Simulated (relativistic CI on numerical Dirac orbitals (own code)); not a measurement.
## Lr XXVII: q coefficients and field-shift factors

Computed by Dirac-Coulomb-Breit CI, separate exchange-only KLI orbitals for each configuration, derivatives by finite differences, unscaled Slater integrals, QED left out (own radial code, finite nucleus).

Configurations in the expansion (outside the closed core [Kr] 4d10 4f14): 5s2 5p6 5d9, 5s2 5p6 5d8 5f, 5s2 5p5 5d10, 5s2 5p6 5d8 6s, 5s2 5p5 5d9 5f, 5s 5p6 5d10, 5s2 5p6 5d8 6p, 5s2 5p6 5d7 6s2. Levels of other configurations are missing.

With x = (α/α₀)² − 1 an excitation energy changes as ω = ω₀ + qx; K = 2q/ω₀ is the relative enhancement. Terms are leading LS components, so labels can repeat. The field-shift factor is F = δν/δ⟨r²⟩ for the transition from the lowest level.

Lowest level 5s2 5p6 5d9 2D_5/2.

```
                  Level  ω₀ (cm⁻¹)  q (cm⁻¹)         K  F (GHz/fm²)
     5s2 5p6 5d9 2D_3/2     171455    173700      2.03         34.5
   5s2 5p5 5d10 2P°_3/2    1252411    144800     0.231          137
 5s2 5p6 5d8 5f 4F°_5/2    1274747    -11860   -0.0186          126
 5s2 5p6 5d8 5f 4F°_7/2    1282970     -7146   -0.0111          128
 5s2 5p6 5d8 5f 4D°_3/2    1291840     30210    0.0468          132
5s2 5p6 5d8 5f 2I°_13/2    1300298    -12640   -0.0194          127
 5s2 5p6 5d8 5f 4G°_9/2    1301151     -6413  -0.00986          130
 5s2 5p6 5d8 5f 2F°_5/2    1301678     -6221  -0.00956          129
5s2 5p6 5d8 5f 4H°_11/2    1310038     -8949   -0.0137          129
 5s2 5p6 5d8 5f 2G°_7/2    1320101     -4581  -0.00694          131
 5s2 5p6 5d8 5f 2D°_3/2    1323107     -7784   -0.0118          130
5s2 5p6 5d8 5f 4I°_15/2    1325199     19400    0.0293          140
 5s2 5p6 5d8 5f 2P°_1/2    1325962     20580     0.031          139
 5s2 5p6 5d8 5f 2G°_9/2    1330491     14780    0.0222          138
5s2 5p6 5d8 5f 4H°_13/2    1336272     20400    0.0305          140
 5s2 5p6 5d8 5f 2G°_9/2    1336368     -7541   -0.0113          131
 5s2 5p6 5d8 5f 2P°_1/2    1340510    -12180   -0.0182          129
  5s2 5p6 5d8 6s 4F_9/2    1344527   -896200     -1.33         4340
 5s2 5p6 5d8 5f 2F°_7/2    1349147     17370    0.0257          140
5s2 5p6 5d8 5f 2H°_11/2    1352510     19010    0.0281          141
  5s2 5p6 5d8 6s 2F_7/2    1360577   -883800      -1.3         4280
 5s2 5p6 5d8 5f 2F°_5/2    1366306      7118    0.0104          139
  5s2 5p6 5d8 6s 2D_5/2    1368710   -894600     -1.31         4330
```

At this charge energies of transitions that change n are usually good to better than 1 %, and those within a shell (Δn = 0) to a few per cent.
